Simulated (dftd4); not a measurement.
C₂H₅Si, charge +1, singlet, at a GFN2-xTB geometry (a state made from the parent by changing its charge); D4 for tpss (dftd4).

Input for dftd4:
```
$ dftd4 mol.xyz --func tpss --charge 1 --json dftd4.json --noedisp --property

# file mol.xyz
8

C      1.81682195    -0.10454548     0.18698269
Si     0.09157273    -0.00740598     0.00564795
C     -1.75334357     0.10492097    -0.17445794
H      2.28077069    -0.81557719     0.85973539
H      2.48707962     0.52866294    -0.38161051
H     -2.06899649     1.14429443    -0.33153157
H     -2.10498145    -0.49009214    -1.02813856
H     -2.25676100    -0.26585735     0.72732560
```

Task: Write the output that dftd4 gives for this input, abridged.

Result: 
```
                    ____  _____ _____     ____  _  _
      -------------|  _ \|  ___|_   _|---|  _ \| || |------------
     |             | | | | |_    | | ___ | | | | || |_           |
     |             | |_| |  _|   | ||___|| |_| |__   _|          |
     |             |____/|_|     |_|     |____/   |_|            |
     |             ===================================           |
     |            E. Caldeweyher, S. Ehlert & S. Grimme          |
     |          Mulliken Center for Theoretical Chemistry        |
     |                    University of Bonn                     |
      -----------------------------------------------------------

Rational (Becke-Johnson) damping: tpss-D4-ATM
---------------------
  s6         1.0000
  s8         1.7660
  s9         1.0000
  a1         0.4282
  a2         4.5426
 alp        16.0000
--------------------

Atomic data, radii in Ångström:
------------------------------------------------------
   Z          R(cov)      r4/r2   hardness         EN
------------------------------------------------------
   6 C        1.0000     1.6431     0.4220     2.5500
  14 Si       1.3867     2.5839     0.3054     1.9000
   1 H        0.4267     1.0622     0.4726     2.2000
------------------------------------------------------

Atomic reference systems (in atomic units):
----------------------------------------------------------------------------
   Z        #      CN     q+Z       C6(AA)   #      CN     q+Z       C6(AA)
----------------------------------------------------------------------------
   6 C      1  0.0000  6.0000      49.3833   2  0.9189  5.8288      52.1688
            3  1.9079  5.8579      35.6972   4  2.8312  5.7775      35.8445
            5  3.7487  5.7435      28.6317   6  2.9183  5.8956      32.2504
            7  0.8556  6.2103      25.6194
  14 Si     1  0.0000 14.0000     321.4498   2  0.8915 14.0165     270.4983
            3  1.8234 13.9936     236.2774   4  2.8003 13.9692     228.3542
            5  3.6668 13.9341     158.2713
   1 H      1  0.0000  1.0000       7.6362   2  0.8942  1.0000       3.0374
----------------------------------------------------------------------------

Atomic properties (in atomic units):
----------------------------------------------------------------------------
     #    Z              CN          q      C6(AA)        C8(AA)   alpha(0)
----------------------------------------------------------------------------
     1    6 C        2.7371    -0.1317     33.0831      956.8213     9.3870
     2   14 Si       1.7668     0.3301    216.9665    15518.8884    30.5652
     3    6 C        3.6506    -0.1672     26.8934      777.8042     7.5303
     4    1 H        0.9253     0.2074      1.0621       12.8388     1.6116
     5    1 H        0.9253     0.2074      1.0619       12.8372     1.6115
     6    1 H        0.9236     0.1846      1.1800       14.2637     1.6987
     7    1 H        0.9235     0.1850      1.1781       14.2418     1.6974
     8    1 H        0.9236     0.1845      1.1806       14.2711     1.6992
----------------------------------------------------------------------------

Molecular properties (in atomic units):
----------------------------------------
 molecular C6                 940.5590
 molecular C8               39961.7486
----------------------------------------

Dispersion energy:      -5.0392661459486E-03 Eh

[Info] JSON dump of results written to 'dftd4.json'
```
